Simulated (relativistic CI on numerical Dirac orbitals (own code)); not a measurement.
**Inner-shell lines of Fl83+**

Computed by Dirac-Coulomb-Breit CI, orbitals from a KLI potential per configuration, model QED (radiative potential, 1s self-energy scaled to tabulated hydrogen-like ionisation energies up to Z = 110 and extrapolated), valence Slater integrals scaled by 0.85 (own radial code, finite nucleus).

Configurations in the expansion (outside the closed core [Ar]): 3d¹⁰4s²4p, 3d⁹4s²4p², 3d⁹4s²4p4f, 3d⁹4s²4p5p, 3d⁹4s4p³, 3d¹⁰4s4p². Levels of other configurations are missing.

The table holds the strongest lines. The upper levels have an inner-shell vacancy. Auger decay, open to those above the ionisation limit, is not computed, and radiative decays to configurations outside the model are missing too. Absolute energies can be off by a few tenths of a per cent, and at this charge the scaling can make term splittings too narrow, so close lines can change order. LS names give the leading component, which can be well under half, for lower levels too. Brackets number the levels in order of energy.

```tsv
λ (Å)	Upper	Lower	A (s⁻¹)	gA (s⁻¹)
2.65307	3d⁹4s²4p² ⁴F5/2 [31]	3d¹⁰4s²4p ²P°3/2 [3]	3.27e+13	1.96e+14
2.65117	3d⁹4s²4p² ²D3/2 [12]	3d¹⁰4s²4p ²P°1/2 [1]	6.90e+13	2.76e+14
2.64915	3d⁹4s²4p² ²P1/2 [33]	3d¹⁰4s²4p ²P°3/2 [3]	9.24e+13	1.85e+14
2.64771	3d⁹4s²4p² ²F5/2 [34]	3d¹⁰4s²4p ²P°3/2 [3]	5.94e+13	3.56e+14
2.64767	3d⁹4s4p³ ²F°7/2 [37]	3d¹⁰4s4p² ²D5/2 [5]	6.91e+13	5.53e+14
2.64682	3d⁹4s²4p² ²D3/2 [35]	3d¹⁰4s²4p ²P°3/2 [3]	9.38e+13	3.75e+14
2.64596	3d⁹4s4p³ ⁴D°5/2 [39]	3d¹⁰4s4p² ²D5/2 [5]	3.65e+13	2.19e+14
2.64239	3d⁹4s4p³ ²D°3/2 [42]	3d¹⁰4s4p² ²P1/2 [6]	3.87e+13	1.55e+14
2.63877	3d⁹4s4p³ ⁴D°3/2 [38]	3d¹⁰4s4p² ⁴P3/2 [4]	5.45e+13	2.18e+14
2.63714	3d⁹4s4p³ ⁴D°5/2 [39]	3d¹⁰4s4p² ⁴P3/2 [4]	3.32e+13	1.99e+14
2.36566	3d⁹4s4p³ ²P°1/2 [25]	3d¹⁰4s4p² ⁴P1/2 [2]	7.59e+13	1.52e+14
2.36402	3d⁹4s²4p² ²P3/2 [17]	3d¹⁰4s²4p ²P°1/2 [1]	5.83e+13	2.33e+14
2.36359	3d⁹4s²4p² ²P1/2 [18]	3d¹⁰4s²4p ²P°1/2 [1]	8.59e+13	1.72e+14
2.36055	3d⁹4s²4p² ²D5/2 [69]	3d¹⁰4s²4p ²P°3/2 [3]	8.01e+13	4.81e+14
2.36014	3d⁹4s4p³ ⁴D°7/2 [79]	3d¹⁰4s4p² ²D5/2 [5]	4.19e+13	3.35e+14
2.35993	3d⁹4s²4p² ²P3/2 [70]	3d¹⁰4s²4p ²P°3/2 [3]	6.43e+13	2.57e+14
2.35988	3d⁹4s4p³ ⁴D°5/2 [75]	3d¹⁰4s4p² ⁴P3/2 [4]	5.25e+13	3.15e+14
2.35922	3d⁹4s4p³ ⁴D°3/2 [76]	3d¹⁰4s4p² ⁴P3/2 [4]	4.48e+13	1.79e+14
2.35886	3d⁹4s4p³ ²D°5/2 [82]	3d¹⁰4s4p² ²D5/2 [5]	4.90e+13	2.94e+14
2.35884	3d⁹4s4p³ ²P°3/2 [88]	3d¹⁰4s4p² ²P1/2 [6]	4.69e+13	1.88e+14
2.35611	3d⁹4s4p³ ²P°3/2 [27]	3d¹⁰4s4p² ⁴P1/2 [2]	4.35e+13	1.74e+14
2.01509	3d⁹4s²4p4f ²P1/2 [64]	3d¹⁰4s²4p ²P°1/2 [1]	2.45e+15	4.91e+15
2.01458	3d⁹4s²4p4f ²D3/2 [65]	3d¹⁰4s²4p ²P°1/2 [1]	2.42e+15	9.68e+15
2.01313	3d⁹4s²4p4f ²D5/2 [175]	3d¹⁰4s²4p ²P°3/2 [3]	2.42e+15	1.45e+16
2.01313	3d⁹4s²4p4f ²P3/2 [176]	3d¹⁰4s²4p ²P°3/2 [3]	2.45e+15	9.79e+15
2.01186	3d⁹4s²4p4f ²S1/2 [177]	3d¹⁰4s²4p ²P°3/2 [3]	2.44e+15	4.88e+15
1.88151	3d⁹4s²4p4f ²D3/2 [101]	3d¹⁰4s²4p ²P°1/2 [1]	2.50e+15	1.00e+16
1.87989	3d⁹4s²4p4f ²P1/2 [102]	3d¹⁰4s²4p ²P°1/2 [1]	2.52e+15	5.04e+15
1.87949	3d⁹4s²4p4f ²P3/2 [202]	3d¹⁰4s²4p ²P°3/2 [3]	2.51e+15	1.00e+16
1.87878	3d⁹4s²4p4f ²D5/2 [203]	3d¹⁰4s²4p ²P°3/2 [3]	2.41e+15	1.45e+16
1.87836	3d⁹4s²4p4f ²S1/2 [204]	3d¹⁰4s²4p ²P°3/2 [3]	2.52e+15	5.04e+15
1.87158	3d⁹4s²4p4f ²D5/2 [207]	3d¹⁰4s²4p ²P°3/2 [3]	3.88e+13	2.33e+14
1.8696	3d⁹4s²4p4f ⁴D5/2 [212]	3d¹⁰4s²4p ²P°3/2 [3]	2.57e+13	1.54e+14
1.55182	3d⁹4s²4p5p ²D3/2 [229]	3d¹⁰4s²4p ²P°1/2 [1]	4.71e+13	1.88e+14
1.54809	3d⁹4s²4p5p ²P3/2 [275]	3d¹⁰4s²4p ²P°3/2 [3]	4.49e+13	1.80e+14
```

Cost: the run behind this needed 0.45 s of wall time on one thread (processor not recorded).
